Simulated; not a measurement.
Results of a calculation; reference values are marked as such.
Polarisability of the rutherfordium ion Rf5+, [Rn] 5f13, at imaginary frequency. Code: a radial shooting solver on a logarithmic mesh with Libxc functionals. Model: scalar-relativistic Kohn-Sham, LDA (Slater exchange, Perdew-Wang correlation), spin-unpolarised, spherical densities, finite nucleus; Fermi nuclear charge, rms radius 5.95 fm (estimated from 0.836 A^(1/3) + 0.57 fm). Response by self-consistent Sternheimer equations with the Hartree and adiabatic LDA kernel, the relativistic mass of each level held fixed and spin-orbit coupling left out.

w (hartree),alpha1(iw) (bohr^3)
0.00266,3.762
0.0143,3.761
0.0360,3.760
0.0697,3.756
0.118,3.745
0.186,3.721
0.280,3.671
0.413,3.572
0.605,3.387
0.892,3.059
1.35,2.537
2.12,1.838
3.59,1.091
6.94,0.4709
17.5,0.1124

Static values: alpha1 = 3.762 bohr^3 (0.5574 angstrom^3; uncoupled 7.453). C6 = 22.68, triple-dipole C9 = 59.97 atomic units. One-pole (London) frequency 4 C6 / (3 alpha1^2) = 2.137 hartree, against 2.782 for minus the highest occupied eigenvalue.

Cost: the calculation behind this took 1.1 s of wall time on one thread (processor not recorded).
